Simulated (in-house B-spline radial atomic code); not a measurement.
Radial electron density of Pa4+, [Rn] 5f1. Level of theory: Dirac-Kohn-Sham HSE06, spherical fractional occupations, Fermi nucleus of rms radius 5.69952 fm; calculated with an all-electron radial atomic-structure program (B-spline basis).

Caution: exact exchange at fractional occupations of open shells leaves self-interaction of up to several eV.

Columns: r (bohr), 4πr²n(r) (electrons per bohr), bar.

```
 0.00034    4.692 #
0.000423    6.483 ##
0.000527    8.915 ##
0.000656    12.16 ###
0.000816    16.44 ####
 0.00102    22.19 ######
 0.00126    29.21 #######
 0.00157    38.42 ##########
 0.00196    49.91 #############
 0.00243    63.23 ################
 0.00303    78.88 ####################
 0.00377    95.63 ########################
 0.00469    112.3 ############################
 0.00584    126.8 ################################
 0.00726    136.8 ##################################
 0.00904    140.4 ###################################
  0.0112    137.1 ##################################
   0.014    129.3 ################################
  0.0174    123.4 ###############################
  0.0217    126.6 ################################
   0.027    142.1 ####################################
  0.0336    163.5 #########################################
  0.0418    175.6 ############################################
   0.052    167.3 ##########################################
  0.0647    147.8 #####################################
  0.0804    142.5 ####################################
     0.1    159.9 ########################################
   0.125    169.2 ##########################################
   0.155    142.1 ####################################
   0.193    107.5 ###########################
    0.24      109 ###########################
   0.299    121.9 ###############################
   0.372    99.79 #########################
   0.462     60.7 ###############
   0.575    41.35 ##########
   0.716    35.91 #########
   0.891    26.37 #######
    1.11    16.14 ####
    1.38    10.89 ###
    1.72    7.433 ##
    2.14    3.811 #
    2.66    1.249 
    3.31   0.2389 
    4.12   0.0243 
    5.12 0.001206 
    6.37 2.745e-05
```

On this grid the curve has 4 maxima, near 0.00904, 0.0418, 0.125, 0.299 bohr.

The 5f5/2 radial function P(r) = rR(r), positive near the nucleus, with its small component Q(r) (sign convention: Q ≈ (P' + κP/r)/2c):

```tsv
r (bohr)	P	Q
0.0217	0.00184	0.001794
0.0336	0.007701	0.004875
0.052	0.02891	0.0115
0.0804	0.09183	0.02211
0.125	0.231	0.03154
0.193	0.3992	0.02789
0.299	0.3775	0.007805
0.462	-0.04715	-0.01193
0.716	-0.6527	-0.01582
1.11	-0.8973	-0.008632
1.72	-0.6679	-0.002461
2.66	-0.2888	-0.0001327
4.12	-0.05856	9.653e-05
6.37	-0.003452	1.102e-05
```

Cost: the calculation behind this took 6.9 s on one thread (processor not recorded).
